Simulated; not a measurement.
Computed with an electronic-structure code on PBE0-D4/def2-TZVP structures; ΔE is electronic, products minus reactants. CCSD(T)/CBS is the MP2 limit (def2-TZVPP, def2-QZVPP) plus CCSD(T) − MP2 in def2-TZVPP, frozen cores. DFT in def2-TZVPP. For Se outer-core shells are correlated without core-valence functions, which leaves a few kJ/mol of doubt a bond. Scalar relativity is left out up to krypton. Each species was taken in one conformer, which may not be the lowest. Close contacts that the SMILES don't draw, and that count in the energies: B···O 1.69 Å in `OCBBCl`; O···B 1.68 Å in `BCO`.

Reaction (formal exchange of groups at a B–B bond): `OCBBCl` + `B[SeH]` → `ClBB[SeH]` + `BCO`

Task: Is it downhill or uphill in electronic energy at CCSD(T)/CBS, and by how much? (An estimate is asked.)

Result: the program gave: Nearly level: ΔE = -2.5 kJ/mol.

Task: What do these levels give: PBE0-D4, ωB97X-V, ωB97M-V, PBE, PBE0, HF/def2-TZVPP, SCS-MP2/def2-TZVPP, CCSD(T)/def2-TZVPP, SCS-MP2/def2-QZVPP, HF/CBS(def2), MP2/CBS(def2), CCSD/CBS(def2)? (Estimate.)

Result: The calculation gave: PBE0-D4 -2.3, ωB97X-V -1.8, ωB97M-V -1.5, PBE -1.5, PBE0 -2.2, HF/def2-TZVPP -5.1, SCS-MP2/def2-TZVPP -2.8, CCSD(T)/def2-TZVPP -2.0, SCS-MP2/def2-QZVPP -3.1, HF/CBS(def2) -5.1, MP2/CBS(def2) -2.8, CCSD/CBS(def2) -3.0 kJ/mol.

Largest T1 diagnostic among the species: 0.014.

Wall-clock times of runs on species here (5 to 10 atoms): PBE0-D4/def2-TZVPP single point (4 runs), 1.2 to 2.9 s each on 2 to 4 threads; CCSD(T)/def2-QZVPP single point, 3.2 min on 2 threads. They ran on AMD EPYC 7R43 or Arm Neoverse V2 (where recorded). Some hosts were shared with other jobs. The program was a development build.
